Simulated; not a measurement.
Species: In22N22H42 nanodot, charge 0, multiplicity 1, gas phase. Level: PBE-D3(BJ)/def2-SVP. def2 core potentials replace the inner electrons of In. The geometry has C3v symmetry (within 0.05 Å) and had no frequency check at the DFT level, so a distortion to lower symmetry isn't ruled out. 1 Ha = 27.2114 eV.

| state (all at the geometry of the parent) | total energy (Ha) |
|---|---|
| parent, N electrons | -5411.38512 |
| N − 1 electrons | -5411.13961 |
| N + 1 electrons | -5411.45065 |

The Kohn–Sham HOMO–LUMO gap of the parent is 2.25 eV, and the atom farthest from the centroid lies 7.0 Å from it.

Problem. Work out the vertical ionisation energy, the vertical electron affinity and the fundamental gap. Read what the fundamental gap exceeds the Kohn–Sham gap by as a charging energy e²/C, and give C and the radius of a conducting sphere of that capacitance.

Solution. IE = E(N − 1) − E(N) = 0.24551 Ha = 6.68 eV. EA = E(N) − E(N + 1) = 0.06553 Ha = 1.78 eV. Both are measured against an electron at rest far away. Fundamental gap IE − EA = 4.90 eV. The basis has no diffuse functions, which puts the anion too high, so the affinity is too small and the gap too large. Charging energy U = 4.90 − 2.25 = 2.65 eV. C = e²/U = 0.1602 aF·eV / 2.65 eV = 0.060 aF. A sphere has C = 4πε₀R, so R = 14.40 eV·Å / U = 5.4 Å, against 7.0 Å to the farthest nucleus. The reading is a model: it holds as far as a semilocal functional adds the electron as a classical charge, and a dielectric around the species lowers U.
